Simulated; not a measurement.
`CN(C)c1cc(F)c(-c2cc(F)c(-c3cc(F)c(-c4cc(F)c(C#N)s4)s3)s2)s1` with charge -1. Charge -1, multiplicity 2. Geometry PBE-D4/def2-SVP.

```xyz
39

C    -6.7122    1.6635    3.2256
N    -5.7712    0.5822    3.4085
C    -6.3329   -0.7100    3.7461
C    -4.6392    0.6122    2.5961
C    -4.2155    1.6085    1.7240
C    -2.9453    1.3134    1.1602
F    -2.3508    2.1426    0.2744
C    -2.3582    0.1054    1.5431
C    -1.1331   -0.5066    1.1468
C    -0.5944   -1.7361    1.5669
C     0.6328   -2.0266    0.9580
F     1.3200   -3.1623    1.2269
C     1.1187   -1.0629    0.0497
C     2.3173   -1.0716   -0.7056
C     3.3290   -2.0581   -0.7598
C     4.3665   -1.7097   -1.6262
F     5.4372   -2.5132   -1.8273
C     4.2472   -0.4676   -2.2893
C     5.1343    0.1422   -3.2090
C     6.3694   -0.3398   -3.7065
C     6.9640    0.5531   -4.6031
F     8.1426    0.3063   -5.2020
C     6.2550    1.7426   -4.8561
C     6.6151    2.7985   -5.7010
N     6.9199    3.6917   -6.4152
S     4.7598    1.7271   -3.9027
S     2.7282    0.2837   -1.7742
S    -0.0508    0.2634   -0.0294
S    -3.4523   -0.6975    2.6841
H    -6.1925    2.6389    3.3231
H    -7.4925    1.6101    4.0109
H    -7.2196    1.6490    2.2257
H    -6.8402   -1.2196    2.8862
H    -5.5345   -1.3878    4.1136
H    -7.0701   -0.5891    4.5659
H    -4.7757    2.5181    1.4792
H    -1.0773   -2.4019    2.2949
H     3.2970   -2.9901   -0.1853
H     6.8044   -1.3020   -3.4171
```

Single mean-field runs in def2-TZVP are fitted with def2-universal-jkfit.

**Question.** Estimate the α-spin orbital energies around the gap (eV) with PBE-D4/def2-TZVP, PBE0-D4/def2-TZVP.

**Answer.** 
```json
{"orbital": "HOMO−5", "PBE-D4/def2-TZVP": "-3.54", "PBE0-D4/def2-TZVP": "-4.74"}
{"orbital": "HOMO−4", "PBE-D4/def2-TZVP": "-3.41", "PBE0-D4/def2-TZVP": "-4.63"}
{"orbital": "HOMO−3", "PBE-D4/def2-TZVP": "-3.22", "PBE0-D4/def2-TZVP": "-4.40"}
{"orbital": "HOMO−2", "PBE-D4/def2-TZVP": "-2.56", "PBE0-D4/def2-TZVP": "-3.61"}
{"orbital": "HOMO−1", "PBE-D4/def2-TZVP": "-1.69", "PBE0-D4/def2-TZVP": "-2.55"}
{"orbital": "HOMO", "PBE-D4/def2-TZVP": "-0.23", "PBE0-D4/def2-TZVP": "-0.79"}
{"orbital": "LUMO", "PBE-D4/def2-TZVP": "0.61", "PBE0-D4/def2-TZVP": "1.06"}
{"orbital": "LUMO+1", "PBE-D4/def2-TZVP": "1.05", "PBE0-D4/def2-TZVP": "2.04"}
{"orbital": "LUMO+2", "PBE-D4/def2-TZVP": "1.23", "PBE0-D4/def2-TZVP": "2.05"}
{"orbital": "LUMO+3", "PBE-D4/def2-TZVP": "1.39", "PBE0-D4/def2-TZVP": "2.14"}
{"orbital": "LUMO+4", "PBE-D4/def2-TZVP": "1.74", "PBE0-D4/def2-TZVP": "2.63"}
{"orbital": "LUMO+5", "PBE-D4/def2-TZVP": "1.86", "PBE0-D4/def2-TZVP": "2.80"}
{"orbital": "β HOMO", "PBE-D4/def2-TZVP": "-1.55", "PBE0-D4/def2-TZVP": "-2.26"}
{"orbital": "β LUMO", "PBE-D4/def2-TZVP": "-0.01", "PBE0-D4/def2-TZVP": "0.57"}
```

Wall-clock times with 39 atoms in the input: PBE-D4/def2-TZVP single point, 14 s; PBE0-D4/def2-TZVP single point, 17 s. They ran on one NVIDIA H100 GPU, with 2 threads of AMD EPYC 7R13. Launch command: `dft run in.yaml --threads 2 --pin off --events-out ev --progress --plain --max-ram 22528MiB --backend cuda --devices 0, --max-vram 18GiB`. Each time covers all that its run computed. The hosts and some GPUs were shared, so the times are rough. The program was a development build.
